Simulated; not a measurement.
Geometry (Å), basis def2-TZVPD:
```xyz
1

Mn     0.00000     0.00000     0.00000
```

Output of a run of the program:

```
Functional definition: PBE
integrals: 0.01 GiB planned
430 factors; their error is unknown
mean field: 0.12 GiB planned
mean field evaluation 1: about -31296.1929 eV, gradient 6.7e1 eV
mean field evaluation 2: about -31273.2718 eV, gradient 1.2e2 eV
mean field evaluation 4: about -31305.5826 eV, gradient 8.5e-1 eV
mean field evaluation 8: about -31305.5737 eV, gradient 2.2e-3 eV
mean field evaluation 16: about -31277.1790 eV, gradient 9.9e0 eV
mean field evaluation 32: about -31277.8854 eV, gradient 6.5e0 eV
mean field evaluation 64: about -31305.5737 eV, gradient 2.4e-5 eV
mean field -31305.57369152 eV, -1150.4586134834 hartree, gradient 2.1e-5 eV, S^2 12.000169; 4 other end points of the search recorded, 0 dependent functions left out
reference -31305.57373158 eV, -1150.4586149556 hartree; 15, 9 occupied and 33, 39 virtual orbitals, 430 factors
Total energy: -31305.57373158 eV, -1150.4586149556 hartree
```

Problem. Write an input that produces this run.

Solution. Several could match; the one computed here: 
Input:
```yaml
crystal:
  periodic: [false, false, false]
  atoms:
    - {symbol: Mn, position_ang: [0.00000000, 0.00000000, 0.00000000]}
basis:
  gaussian:
    orbitals: def2-TZVPD
hamiltonian:
  xc: {name: PBE}
total_charge: 1
magnetization: {spin_polarized: true, initial_magnetization: 6}
scf: {lower_state_search: full}
```
